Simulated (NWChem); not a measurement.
```
          SMILES   formula  geometry optimised at
-  -------------  --------  ---------------------
A  C[Si](C)(C)Cl  C3H9ClSi          PBE0/def2-SVP
B      ClC(Cl)Br   CHBrCl2          PBE0/def2-SVP
C           C=CI     C2H3I          PBE0/def2-SVP
D           FCBr    CH2BrF          PBE0/def2-SVP
```

Rank by dipole moment, lowest first, as NWChem gives it at M06-2X/def2-TZVPD; def2 core potentials past Kr.

B (1.02 D), C (1.33 D), D (1.78 D), A (2.32 D)
